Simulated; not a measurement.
A set of 12 reactions (isomerisation), with CCSD(T)/CBS values in kJ/mol:

```json
{"reaction": "`CCCCCCCC` → `CC(C)C(C)C(C)C`", "ΔE": "0.0"}
{"reaction": "`C[SiH2]SS` → `CS[SiH2]S`", "ΔE": "-47.6"}
{"reaction": "`C=C1C[Se]1` → `C#CC[SeH]`", "ΔE": "48.2"}
{"reaction": "`B[SiH2]CN` → `BCN[SiH3]`", "ΔE": "-84.8"}
{"reaction": "`CC/C(O)=C/F` → `CC(C)(F)C=O`", "ΔE": "-44.9"}
{"reaction": "`FB([SiH3])C[SiH3]` → `B[Si](C)(F)[SiH3]`", "ΔE": "34.2"}
{"reaction": "`NC1(O)N[SiH2]1` → `NC1(N)O[SiH2]1`", "ΔE": "-46.5"}
{"reaction": "`C[SiH](N)BF` → `BN(C)[SiH2]F`", "ΔE": "-102.7"}
{"reaction": "`C=CCCS` → `CC1CCS1`", "ΔE": "-20.6"}
{"reaction": "`O[SiH2]O[SiH](Cl)Cl` → `O[SiH](O)[SiH](Cl)Cl`", "ΔE": "138.6"}
{"reaction": "`B[C@@H]1C[Si@@H]1F` → `B[Si@@H]1C[C@H]1F`", "ΔE": "280.8"}
{"reaction": "`CSBCl` → `SCBCl`", "ΔE": "84.5"}
```

Gas-phase electronic energies from the program, PBE0-D4/def2-TZVP geometries. CBS: MP2 limit from def2 TZ/QZ plus the TZ coupled-cluster correction, frozen cores. DFT in def2-TZVPP. B3LYP here is the variant with VWN-RPA as its local correlation; programs differ in this. For Se outer-core shells are correlated without core-valence functions, which leaves a few kJ/mol of doubt a bond. Scalar relativity is left out up to krypton. Each species was taken in one conformer, which may not be the lowest.

(1) Give the mean, mean absolute and largest difference (level minus CCSD(T)/CBS, kJ/mol) for: PBE-D4, r2SCAN-D4, B3LYP-D4, ωB97X-V, r2SCAN, PBE0, HF/def2-TZVPP, MP2/def2-TZVPP, CCSD/def2-TZVPP, CCSD(T)/def2-TZVPP, SCS-MP2/def2-QZVPP, HF/CBS(def2), MP2/CBS(def2), CCSD/CBS(def2). (Estimate.)

The largest T1 diagnostic in the set is 0.017, for `B[Si@@H]1C[C@H]1F` (customary mark 0.02).

CCSD(T)/CBS is a level of theory with its own doubt, and the functionals carry their triple-zeta basis error, so these figures describe this set and don't rank the functionals.

Answers

(1) The calculation gave: 
```
             level  mean  mean absolute  largest
            PBE-D4   0.6           13.0    -36.7
         r2SCAN-D4   1.3            5.7     18.7
          B3LYP-D4   0.3            4.6    -16.5
           ωB97X-V  -1.4            4.3    -10.4
            r2SCAN   1.6            6.0     18.6
              PBE0   1.7           10.5    -20.9
     HF/def2-TZVPP  -0.2           12.6     29.0
    MP2/def2-TZVPP  -0.3            6.5     14.9
   CCSD/def2-TZVPP  -0.5            2.9     -7.6
CCSD(T)/def2-TZVPP  -0.5            2.1      6.0
SCS-MP2/def2-QZVPP  -0.8            5.5     12.9
      HF/CBS(def2)   0.0           13.5     29.3
     MP2/CBS(def2)   0.3            5.9     20.2
    CCSD/CBS(def2)   0.0            2.2     -5.8
```

Wall-clock times of runs on species here (8 to 26 atoms): PBE-D4/def2-TZVPP single point (24 runs), 2.1 to 10 s each on 2 to 6 threads, plus one NVIDIA H100 GPU for 4 of the runs; B3LYP-D4/def2-TZVPP single point (24 runs), 2.2 to 9.5 s each on 2 to 6 threads, plus one NVIDIA H100 GPU for 4 of the runs; MP2/def2-QZVPP single point (24 runs), 3.1 to 52 s each on 2 to 6 threads, plus one NVIDIA H100 GPU for 4 of the runs; CCSD(T)/def2-TZVPP single point (24 runs), 4.1 s to 11 min each on 2 to 6 threads, plus one NVIDIA H100 GPU for 4 of the runs. They ran on various AMD EPYC, Arm Neoverse and Intel Xeon processors (where recorded). Some hosts and some GPUs were shared, and the program was a development build.
